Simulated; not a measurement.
Results of a calculation; reference values are marked as such.
Bh10+, 97 electrons, occupied as [Rn] 5f11.

Code: a radial shooting solver on a logarithmic mesh with Libxc functionals. Model: scalar-relativistic Kohn-Sham, XLYP, spin-unpolarised, spherical densities, finite nucleus; Fermi nuclear charge, rms radius 5.97 fm (estimated from 0.836 A^(1/3) + 0.57 fm).

Energy parts (hartree):
part                        energy
total                  -41455.6849
kinetic                 52884.2444
electron-nucleus      -108107.8739
Hartree                 14389.7567
exchange-correlation     -621.8122

Orbitals (lengths in bohr, moments of r in powers of bohr):
| orbital | occ. | eigenvalue (hartree) | <r> |
|---|---|---|---|
| 1s | 2 | -6249.348 | 0.01069 |
| 2s | 2 | -1249.135 | 0.04483 |
| 2p | 6 | -969.5761 | 0.04411 |
| 3s | 2 | -334.8260 | 0.1165 |
| 3p | 6 | -259.6739 | 0.1247 |
| 3d | 10 | -209.4397 | 0.1146 |
| 4s | 2 | -97.35968 | 0.2489 |
| 4p | 6 | -72.97801 | 0.2756 |
| 4d | 10 | -53.83607 | 0.2845 |
| 4f | 14 | -35.39563 | 0.2717 |
| 5s | 2 | -28.44599 | 0.4952 |
| 5p | 6 | -20.40308 | 0.5664 |
| 5d | 10 | -13.53812 | 0.6405 |
| 5f | 11 | -7.14528 | 0.7740 |
| 6s | 2 | -9.13157 | 1.002 |
| 6p | 6 | -6.84589 | 1.194 |

The highest occupied level is 6p at -186.29 eV. Summed over all electrons, <r^2> = 29.78 bohr^2, which gives a Langevin (diamagnetic) susceptibility term of -23.6 x 10^-6 cm^3/mol. For comparison, the ionisation energy in NIST's Atomic Spectra Database is 198 eV (theoretical). In exact Kohn-Sham theory the highest level is minus the ionisation energy, but local and semilocal functionals leave it too shallow, through self-interaction and a potential that decays too fast; potentials with the right tail come closer.

Beside tabulated values, note that spin-unpolarised runs miss the spin-polarisation part of the exchange energy of open shells, and scalar-relativistic runs lack spin-orbit coupling.

Time and hardware: the calculation behind this took 0.18 s (wall time) on one thread (processor not recorded).
